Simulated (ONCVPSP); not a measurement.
## Scattering properties, ONCV potential for molybdenum (Mo)

ONCVPSP 4.0.1 input, shortened (lines: element, Z, core and valence counts, functional; n l f; lmax; l rc ep ncon nbas qcut; lloc lpopt rc5 dvloc0; l nproj debl; icmod fcfact rcfact), LDA (Perdew-Zunger), scalar-relativistic:

```
  Mo 42.00    8    2        3      upf
    1    0    2.00
    2    0    2.00
    2    1    6.00
    3    0    2.00
    3    1    6.00
    3    2   10.00
    4    0    2.00
    4    1    6.00
    4    2    4.00
    5    0    2.00
    3
    0    2.40    0.00    4    7    2.60
    1    2.45    0.03    4    7    3.10
    2    1.60    0.00    3    7    5.90
    3    2.25    0.08    4    8    4.80
    4    1    1.15    4.00
    0    2    1.70
    1    2    3.30
    2    2    4.00
    3    2    2.90
    0    0.00    0.00
```

The phase is arctan(r·R′/R) of the radial function R(r), unwrapped; energies in Ha, scanned from -2 to 5 Ha. A pole is an energy at which the radial function vanishes at the test radius. The pseudo phase is shifted by a multiple of π to meet the all-electron one at the reference energy, and phase errors are pseudo minus all-electron; the curves can meet again beyond the range given. Levels narrower than the energy grid can be missing from the lists of poles.

| channel | radius (bohr) | reference energy (Ha) | poles, all-electron | poles, pseudo | unbroken range about the reference energy with phases within 0.05 rad | phase error 1 Ha above the reference energy (rad) |
| --- | --- | --- | --- | --- | --- | --- |
| s | 2.43 | -0.19 | 1.74 | -0.99, 1.73, 4.00 | -0.9 to 2.8 | -0.000 |
| p | 2.49 | 0.03 | -1.44, 2.23 | 1.71, 2.60 | -0.7 to 0.4 | -0.061 |
| d | 1.62 | -0.21 | 1.58 | 1.58 | the whole range | +0.000 |
| f | 2.28 | 0.08 | 1.90 | 1.90 | the whole range | -0.002 |

Note: ghosts flagged at negative energy: s at -27.2 eV; GHOST(+) flagged for p at 63.8 eV. A true bound ghost makes a file unfit for plane-wave use.

Phases in the f channel:

```csv
E (Ha),all-electron,pseudo
-1.98,1.329,1.328
-1.62,1.305,1.305
-1.26,1.273,1.273
-0.90,1.229,1.229
-0.54,1.161,1.161
-0.18,1.046,1.046
0.18,0.801,0.801
0.54,0.149,0.149
0.90,-0.834,-0.835
1.26,-1.276,-1.278
1.62,-1.470,-1.471
1.98,-1.595,-1.596
2.34,-1.717,-1.718
2.70,-1.909,-1.910
3.06,-2.510,-2.510
3.42,-3.933,-3.936
3.78,-4.375,-4.377
4.14,-4.520,-4.522
4.50,-4.596,-4.598
4.86,-4.645,-4.647
```

Cost: the ONCVPSP run behind this took 3.7 s on one thread (processor not recorded).
